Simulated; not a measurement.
Species: Ta. Configuration: [Xe] 4f14 5d2 6s2 7s1 (not the ground configuration).

Calculated with a radial shooting solver on a logarithmic mesh with Libxc functionals: scalar-relativistic Kohn-Sham, LDA (Slater exchange, Perdew-Zunger correlation), spin-polarised, spherical densities, finite nucleus; open shells are filled with parallel spins first (spin-orbit coupling, left out, can overturn this in heavy ions); Fermi nuclear charge, rms radius 5.3507 fm.

Energy parts (eV):
total: -424304.73
kinetic: 465918.16
electron-nucleus: -1047563.54
Hartree: 165657.94
exchange-correlation: -8317.28

Orbitals (lengths in bohr, moments of r in powers of bohr; r(max) is where P^2 peaks; r(90%) holds 90 % of the orbital's charge):
| orbital | occ. | eigenvalue (eV) | r(90%) | <r^4> | <1/r> | r(max) |
|---|---|---|---|---|---|---|
| 1s up | 1 | -67295.46 | 0.0340 | 6.221e-07 | 85.33 | 0.01169 |
| 1s down | 1 | -67295.46 | 0.0340 | 6.221e-07 | 85.33 | 0.01169 |
| 2s up | 1 | -11569.20 | 0.122 | 0.00009407 | 19.94 | 0.06691 |
| 2s down | 1 | -11569.12 | 0.122 | 0.00009406 | 19.94 | 0.06691 |
| 2p up | 3 | -10146.21 | 0.115 | 0.00007333 | 18.15 | 0.05478 |
| 2p down | 3 | -10146.15 | 0.115 | 0.00007333 | 18.15 | 0.05478 |
| 3s up | 1 | -2654.522 | 0.301 | 0.003476 | 7.380 | 0.1888 |
| 3s down | 1 | -2654.493 | 0.301 | 0.003476 | 7.380 | 0.1888 |
| 3p up | 3 | -2231.093 | 0.307 | 0.003722 | 6.832 | 0.1866 |
| 3p down | 3 | -2231.062 | 0.307 | 0.003721 | 6.832 | 0.1866 |
| 3d up | 5 | -1735.267 | 0.288 | 0.002879 | 6.462 | 0.1519 |
| 3d down | 5 | -1735.216 | 0.288 | 0.002879 | 6.462 | 0.1519 |
| 4s up | 1 | -545.4199 | 0.659 | 0.08235 | 3.135 | 0.4290 |
| 4s down | 1 | -545.3510 | 0.659 | 0.08233 | 3.135 | 0.4290 |
| 4p up | 3 | -406.3957 | 0.710 | 0.1098 | 2.851 | 0.4497 |
| 4p down | 3 | -406.3257 | 0.710 | 0.1097 | 2.852 | 0.4497 |
| 4d up | 5 | -228.2015 | 0.786 | 0.1639 | 2.532 | 0.4614 |
| 4d down | 5 | -228.1132 | 0.786 | 0.1636 | 2.533 | 0.4614 |
| 5s up | 1 | -79.6101 | 1.58 | 2.728 | 1.215 | 0.9879 |
| 5s down | 1 | -78.8839 | 1.58 | 2.693 | 1.219 | 0.9862 |
| 5p up | 3 | -45.9589 | 1.89 | 5.496 | 1.018 | 1.123 |
| 5p down | 3 | -45.0142 | 1.88 | 5.424 | 1.023 | 1.120 |
| 4f up | 7 | -31.1705 | 1.07 | 0.6826 | 2.002 | 0.4405 |
| 4f down | 7 | -30.9702 | 1.07 | 0.6608 | 2.007 | 0.4403 |
| 6s up | 1 | -9.5840 | 4.35 | 155.7 | 0.4255 | 2.595 |
| 5d up | 2 | -9.2433 | 3.15 | 43.77 | 0.6468 | 1.547 |
| 6s down | 1 | -8.8123 | 4.45 | 170.1 | 0.4150 | 2.636 |
| 5d down | 0 | -8.1298 | 3.24 | 48.78 | 0.6410 | 1.541 |
| 7s up | 1 | -1.6084 | 11.8 | 8314 | 0.1491 | 7.510 |
| 7s down | 0 | -1.1988 | 12.6 | 10790 | 0.1430 | 7.718 |

The highest occupied level is 7s up at -1.608 eV. The configuration is held as typed, so some empty levels lie below it. The density falls to 0.001 e/bohr^3 at r = 4.61 bohr. Spin moment in Bohr magnetons: 3.

The run behind this took 0.57 s on one thread (processor not recorded).
